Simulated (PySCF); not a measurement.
Ionisation energy of Po⁴⁹⁺ by level of theory

Po⁴⁹⁺ [Ar] 3d10 4s2 4p5 (2P) → Po⁵⁰⁺ [Ar] 3d10 4s2 4p4 (3P), as a difference of total energies. Computed with PySCF 2.14 in an even-tempered Gaussian basis (17 s from 6.1 bohr⁻², ratio 2.5; 11 p from 8 bohr⁻², ratio 2.5; 8 d from 14 bohr⁻², ratio 2.5; 4 f from 42 bohr⁻², ratio 2.7; 4 g from 62 bohr⁻², ratio 2.7), with the non-relativistic Hamiltonian (point nucleus). Correlated levels: outer shells: [Ne] frozen; virtual orbitals above 40 to 60 times the deepest correlated orbital energy dropped. The calculations carry no spin-orbit coupling.

| method | ionisation energy (eV) |
| --- | --- |
| UHF | 2754.9 |
| LDA | 2758.4 |
| PBE | 2757.6 |
| PBE0 | 2757.4 |
| r2SCAN | 2757.4 |
| B2PLYP | 2757.0 |
| r2SCANh | 2757.3 |
| MP2 (outer shells) | 2756.5 |
| SCS-MP2 (outer shells) | 2756.3 |

Spin-orbit coupling is strong in these open shells (close to jj coupling). The scalar numbers leave it out and a first-order estimate fails, so it can dominate the gap to the real levels.

The gap to the reference is mostly relativistic.

For comparison: 2803 ± 4 eV (theoretical estimate listed by NIST; NIST Atomic Spectra Database, ionization energies).
